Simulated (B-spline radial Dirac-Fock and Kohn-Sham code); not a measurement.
## Energy-loss ionisation edge N1 (4s) of Gd

System: the free gadolinium atom, configuration [Xe] 4f7 5d1 6s2. These are calculated numbers from a B-spline atomic structure program; the model is the first Born approximation with generalised oscillator strengths from a Dirac-Hartree-Slater potential (longitudinal and transverse terms; continuum final states only, so no white lines or fine structure). The edge is taken at 378.6 eV (tabulated value).

Generalised oscillator strength df/dE of the whole subshell in 10⁻³ per eV, against momentum transfer:

```
q (1/a₀)  20 eV above  125 eV above  250 eV above  300 eV above
  0.0400        0.882         0.752         0.602         0.552
  0.0695        0.882         0.752         0.602         0.552
   0.121        0.881         0.752         0.602         0.553
   0.210        0.880         0.752         0.603         0.553
   0.365        0.876         0.752         0.604         0.555
   0.634        0.863         0.753         0.610         0.561
    1.10        0.824         0.754         0.627         0.579
    1.91        0.748         0.749         0.680         0.634
    3.33         1.02         0.798         0.875         0.832
    5.78         1.58          1.23          1.40          1.44
    10.0        0.127         0.199         0.297         0.352
    17.5      0.00299       0.00421       0.00482       0.00501
    30.3     1.46e-05      2.38e-05      3.53e-05      4.09e-05
```

As q goes to zero the values tend to the optical oscillator strength. At 300 eV above the edge the largest value on this grid is at q = 5.78 per a₀; a free electron at rest would take up the loss of 679 eV at q = 7.06 per a₀, where the Bethe ridge forms once the loss is well above the edge energy.
